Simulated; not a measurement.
All-electron atom: Ts I in [Rn] 5f14 6d10 7p5 7d2 (a chosen configuration; the ground configuration is not known). All-electron calculation, Dirac Kohn-Sham, PBE, spin-unpolarised, spherical densities, point nucleus; open shells fill j = l - 1/2 first. Program: a radial shooting solver on a logarithmic mesh with Libxc functionals.

Unscreened Slater integrals over Kohn-Sham orbitals (eV). Large and small components are both included. Empty in this configuration: 7d5/2.

F0(7d3/2,7d3/2): 4.7134
F2(7d3/2,7d3/2): 2.3833
F0(7d3/2,7p3/2): 5.8634
F2(7d3/2,7p3/2): 2.4142
G1(7d3/2,7p3/2): 2.3798
G3(7d3/2,7p3/2): 1.4747
F0(7d3/2,7p1/2): 6.0874
G1(7d3/2,7p1/2): 1.0123
F0(7d3/2,6d5/2): 6.2567
F2(7d3/2,6d5/2): 1.0930
G2(7d3/2,6d5/2): 0.20745
G4(7d3/2,6d5/2): 0.17871
F0(7d3/2,7d5/2): 4.4627
F2(7d3/2,7d5/2): 2.2366
G2(7d3/2,7d5/2): 2.2238
G4(7d3/2,7d5/2): 1.4359
F0(7p3/2,7p3/2): 8.8996
F2(7p3/2,7p3/2): 4.8789
F0(7p3/2,7p1/2): 9.9693
G2(7p3/2,7p1/2): 4.2947
F0(7p3/2,6d5/2): 10.834
F2(7p3/2,6d5/2): 3.7320
G1(7p3/2,6d5/2): 1.3415
G3(7p3/2,6d5/2): 1.1728
F0(7p3/2,7d5/2): 5.3841
F2(7p3/2,7d5/2): 2.0212
G1(7p3/2,7d5/2): 1.7738
G3(7p3/2,7d5/2): 1.1082
F0(7p1/2,7p1/2): 11.828
F0(7p1/2,6d5/2): 13.666
G3(7p1/2,6d5/2): 3.2667
F0(7p1/2,7d5/2): 5.5479
G3(7p1/2,7d5/2): 0.45170
F0(6d5/2,6d5/2): 17.871
F2(6d5/2,6d5/2): 9.6686
F4(6d5/2,6d5/2): 6.5839
F0(6d5/2,7d5/2): 5.6790
F2(6d5/2,7d5/2): 0.87006
F4(6d5/2,7d5/2): 0.31812
G0(6d5/2,7d5/2): 0.12769
G2(6d5/2,7d5/2): 0.16940
G4(6d5/2,7d5/2): 0.14345
F0(7d5/2,7d5/2): 4.2496
F2(7d5/2,7d5/2): 2.1381
F4(7d5/2,7d5/2): 1.3781

Cost: the run behind this took 0.33 s (wall time) on one thread (processor not recorded).
